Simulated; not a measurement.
Born–Oppenheimer molecular dynamics of C₂H₈FIn (12 atoms, charge 0, multiplicity 1). It starts at the highest image of a converged band, a first-order saddle point between two minima.

These are results of an electronic-structure code, UKS PBE0-D4/def2-mTZVP, not measurements.

```yaml
ensemble: NVE (velocity Verlet)
time_step: 0.5 fs
steps_asked: 200
starting_velocities_drawn_for: 100 K
seed: 5338
```

Frames 1 fs apart, positions in Å, forces in eV/Å.

Velocities at 30 fs (Å/ps):

```
In 2.18 -2.17 -1.12
H 1.48 40.47 46.21
C -0.70 2.11 2.44
C -0.28 2.54 4.51
H -4.29 52.24 54.52
F -13.22 3.81 -3.36
H -0.73 11.99 1.94
H -4.97 7.89 0.63
H 10.62 1.01 8.58
H 5.77 4.36 -2.16
H 4.30 4.19 -1.61
H 0.71 -2.05 -0.39
```

```xyz
12
Properties=species:S:1:pos:R:3:forces:R:3 time_fs=30 energy_less_start_eV=-0.678 T=625
In 0.021 0.006 0.011 0.83 -0.94 -0.36
H 1.406 1.284 2.255 -0.16 0.23 0.13
C 0.184 1.458 -1.542 0.26 0.23 -0.16
C -1.352 -1.235 1.078 0.38 0.75 1.06
H 1.767 0.725 1.926 0.17 -0.21 -0.11
F 1.881 -0.964 0.183 -1.13 0.69 -0.05
H -0.603 1.423 -2.304 0.02 -0.22 0.24
H 1.153 1.281 -2.030 -0.25 0.21 0.17
H 0.157 2.461 -1.108 0.18 0.01 -0.10
H -1.940 -0.679 1.834 0.22 -0.26 -0.44
H -0.708 -1.942 1.605 -0.24 -0.16 -0.11
H -2.019 -1.725 0.391 -0.28 -0.32 -0.27
12
Properties=species:S:1:pos:R:3:forces:R:3 time_fs=31 energy_less_start_eV=-0.705 T=646
In 0.023 0.004 0.010 0.70 -0.87 -0.38
H 1.407 1.326 2.302 -0.36 0.52 0.29
C 0.184 1.460 -1.539 0.17 0.32 -0.06
C -1.352 -1.232 1.083 0.38 0.54 0.63
H 1.764 0.776 1.980 0.37 -0.51 -0.28
F 1.867 -0.960 0.180 -0.99 0.62 -0.03
H -0.603 1.434 -2.301 0.00 -0.22 0.24
H 1.147 1.290 -2.029 -0.10 0.14 0.09
H 0.168 2.462 -1.100 0.13 -0.02 -0.10
H -1.934 -0.676 1.830 0.05 -0.14 -0.24
H -0.705 -1.939 1.603 -0.22 -0.19 -0.05
H -2.019 -1.728 0.389 -0.14 -0.19 -0.10
12
Properties=species:S:1:pos:R:3:forces:R:3 time_fs=32 energy_less_start_eV=-0.731 T=665
In 0.025 0.002 0.009 0.54 -0.78 -0.39
H 1.404 1.373 2.352 -0.32 0.46 0.25
C 0.183 1.463 -1.537 0.08 0.39 0.08
C -1.352 -1.229 1.088 0.37 0.22 0.06
H 1.764 0.822 2.031 0.33 -0.46 -0.26
F 1.853 -0.956 0.176 -0.82 0.54 -0.01
H -0.604 1.443 -2.295 -0.05 -0.20 0.20
H 1.141 1.300 -2.027 0.10 0.05 -0.02
H 0.181 2.463 -1.093 0.07 -0.02 -0.10
H -1.927 -0.674 1.823 -0.16 0.03 0.04
H -0.704 -1.937 1.600 -0.19 -0.22 0.02
H -2.021 -1.734 0.387 0.05 -0.01 0.12
12
Properties=species:S:1:pos:R:3:forces:R:3 time_fs=33 energy_less_start_eV=-0.748 T=678
In 0.028 -0.001 0.007 0.36 -0.67 -0.39
H 1.398 1.423 2.404 -0.09 0.09 0.04
C 0.183 1.466 -1.535 0.03 0.42 0.24
C -1.352 -1.226 1.093 0.37 -0.10 -0.48
H 1.767 0.864 2.080 0.09 -0.10 -0.05
F 1.839 -0.951 0.173 -0.63 0.45 0.01
H -0.605 1.450 -2.288 -0.12 -0.17 0.14
H 1.135 1.311 -2.025 0.27 -0.03 -0.13
H 0.194 2.463 -1.087 0.00 -0.01 -0.08
H -1.921 -0.672 1.817 -0.37 0.20 0.31
H -0.704 -1.938 1.598 -0.15 -0.23 0.09
H -2.022 -1.739 0.386 0.21 0.16 0.31
12
Properties=species:S:1:pos:R:3:forces:R:3 time_fs=34 energy_less_start_eV=-0.752 T=682
In 0.030 -0.003 0.006 0.16 -0.55 -0.40
H 1.391 1.475 2.456 0.18 -0.31 -0.19
C 0.182 1.469 -1.532 0.06 0.42 0.34
C -1.351 -1.222 1.098 0.37 -0.31 -0.80
H 1.771 0.905 2.128 -0.18 0.29 0.18
F 1.824 -0.946 0.170 -0.40 0.33 0.03
H -0.607 1.456 -2.279 -0.18 -0.14 0.08
H 1.131 1.321 -2.024 0.35 -0.10 -0.20
H 0.208 2.464 -1.081 -0.06 0.03 -0.06
H -1.919 -0.668 1.815 -0.47 0.28 0.47
H -0.706 -1.941 1.596 -0.12 -0.21 0.14
H -2.022 -1.743 0.387 0.29 0.27 0.41
12
Properties=species:S:1:pos:R:3:forces:R:3 time_fs=35 energy_less_start_eV=-0.758 T=686
In 0.033 -0.006 0.005 -0.06 -0.42 -0.41
H 1.386 1.524 2.507 0.31 -0.51 -0.31
C 0.182 1.472 -1.529 0.18 0.39 0.37
C -1.350 -1.219 1.103 0.34 -0.34 -0.81
H 1.774 0.949 2.178 -0.31 0.49 0.29
F 1.809 -0.941 0.166 -0.16 0.21 0.06
H -0.611 1.459 -2.270 -0.20 -0.11 0.03
H 1.131 1.330 -2.025 0.30 -0.15 -0.20
H 0.221 2.465 -1.076 -0.13 0.07 -0.03
H -1.921 -0.661 1.816 -0.42 0.23 0.44
H -0.710 -1.945 1.596 -0.12 -0.15 0.18
H -2.018 -1.744 0.393 0.26 0.30 0.39
12
Properties=species:S:1:pos:R:3:forces:R:3 time_fs=36 energy_less_start_eV=-0.770 T=696
In 0.035 -0.008 0.004 -0.30 -0.27 -0.41
H 1.384 1.569 2.555 0.26 -0.42 -0.26
C 0.182 1.476 -1.526 0.36 0.33 0.31
C -1.349 -1.216 1.107 0.28 -0.20 -0.53
H 1.773 0.997 2.231 -0.26 0.40 0.24
F 1.794 -0.936 0.163 0.12 0.06 0.08
H -0.617 1.462 -2.260 -0.19 -0.08 0.02
H 1.134 1.338 -2.029 0.14 -0.17 -0.15
H 0.232 2.466 -1.072 -0.18 0.10 -0.01
H -1.927 -0.653 1.821 -0.24 0.06 0.25
H -0.714 -1.952 1.598 -0.13 -0.07 0.20
H -2.012 -1.743 0.402 0.13 0.25 0.26
12
Properties=species:S:1:pos:R:3:forces:R:3 time_fs=37 energy_less_start_eV=-0.774 T=699
In 0.037 -0.011 0.002 -0.56 -0.11 -0.41
H 1.384 1.609 2.600 0.03 -0.09 -0.07
C 0.182 1.480 -1.523 0.53 0.27 0.19
C -1.347 -1.214 1.110 0.24 0.04 -0.09
H 1.770 1.049 2.285 -0.04 0.07 0.04
F 1.779 -0.931 0.160 0.42 -0.10 0.11
H -0.625 1.464 -2.250 -0.13 -0.04 0.04
H 1.138 1.345 -2.033 -0.07 -0.17 -0.06
H 0.242 2.469 -1.067 -0.22 0.12 0.00
H -1.936 -0.643 1.829 0.00 -0.16 0.00
H -0.720 -1.958 1.601 -0.14 0.03 0.21
H -2.005 -1.739 0.413 -0.07 0.13 0.06
12
Properties=species:S:1:pos:R:3:forces:R:3 time_fs=38 energy_less_start_eV=-0.756 T=685
In 0.040 -0.013 0.001 -0.85 0.07 -0.41
H 1.385 1.649 2.645 -0.26 0.33 0.16
C 0.183 1.484 -1.519 0.64 0.22 0.06
C -1.345 -1.211 1.113 0.22 0.27 0.35
H 1.767 1.101 2.341 0.25 -0.35 -0.19
F 1.765 -0.926 0.156 0.75 -0.27 0.13
H -0.634 1.466 -2.240 -0.04 -0.01 0.08
H 1.141 1.349 -2.038 -0.27 -0.17 0.02
H 0.250 2.472 -1.063 -0.24 0.11 0.00
H -1.944 -0.636 1.837 0.22 -0.34 -0.23
H -0.727 -1.965 1.607 -0.14 0.13 0.20
H -1.999 -1.734 0.425 -0.28 0.00 -0.17
12
Properties=species:S:1:pos:R:3:forces:R:3 time_fs=39 energy_less_start_eV=-0.728 T=664
In 0.042 -0.016 -0.001 -1.17 0.27 -0.41
H 1.383 1.691 2.691 -0.41 0.53 0.27
C 0.184 1.489 -1.515 0.65 0.19 -0.03
C -1.343 -1.208 1.117 0.21 0.40 0.64
H 1.767 1.150 2.394 0.40 -0.55 -0.30
F 1.750 -0.921 0.153 1.11 -0.46 0.16
H -0.643 1.468 -2.229 0.06 0.02 0.12
H 1.142 1.352 -2.043 -0.39 -0.15 0.08
H 0.256 2.477 -1.059 -0.25 0.08 -0.01
H -1.951 -0.631 1.843 0.36 -0.43 -0.36
H -0.735 -1.970 1.614 -0.13 0.20 0.18
H -1.995 -1.729 0.436 -0.43 -0.10 -0.34
12
Properties=species:S:1:pos:R:3:forces:R:3 time_fs=40 energy_less_start_eV=-0.710 T=649
In 0.044 -0.018 -0.002 -1.50 0.48 -0.40
H 1.377 1.739 2.740 -0.28 0.35 0.17
C 0.185 1.493 -1.512 0.55 0.18 -0.06
C -1.341 -1.205 1.121 0.16 0.37 0.69
H 1.770 1.195 2.445 0.27 -0.37 -0.20
F 1.736 -0.916 0.150 1.48 -0.66 0.19
H -0.652 1.470 -2.217 0.13 0.04 0.14
H 1.139 1.354 -2.047 -0.41 -0.14 0.08
H 0.259 2.482 -1.054 -0.25 0.04 -0.03
H -1.954 -0.630 1.845 0.39 -0.40 -0.36
H -0.745 -1.974 1.623 -0.10 0.23 0.16
H -1.996 -1.724 0.443 -0.45 -0.12 -0.39
12
Properties=species:S:1:pos:R:3:forces:R:3 time_fs=41 energy_less_start_eV=-0.693 T=636
In 0.046 -0.021 -0.003 -1.84 0.69 -0.40
H 1.369 1.790 2.790 0.02 -0.06 -0.05
C 0.187 1.498 -1.508 0.38 0.18 0.00
C -1.339 -1.201 1.126 0.06 0.18 0.47
H 1.775 1.236 2.494 -0.03 0.04 0.03
F 1.723 -0.912 0.147 1.86 -0.86 0.21
H -0.659 1.472 -2.204 0.17 0.06 0.14
H 1.133 1.354 -2.050 -0.31 -0.13 0.04
H 0.260 2.488 -1.051 -0.22 0.00 -0.04
H -1.953 -0.633 1.844 0.29 -0.26 -0.24
H -0.756 -1.975 1.633 -0.05 0.22 0.14
H -2.000 -1.721 0.447 -0.33 -0.05 -0.30
```

Of the whole run (100 fs, mean temperature of the second half 556 K): The conserved energy stayed within 0.054 meV per atom of its start (net change 0.01 meV per atom), so the integration is sound. The kinetic energy rose, since the run started high on the potential surface and went downhill. It ends in pieces (C2H6FIn + H2), so much of that is their flight and rotation, not heat. A run of 0.1 ps of so small a system gives no equilibrium averages. The orbitals were unrestricted but ended closed-shell.

Time of the run: 16 min on 4 threads of Arm Neoverse N1, with other jobs on the host, peak memory 0.39 GiB.
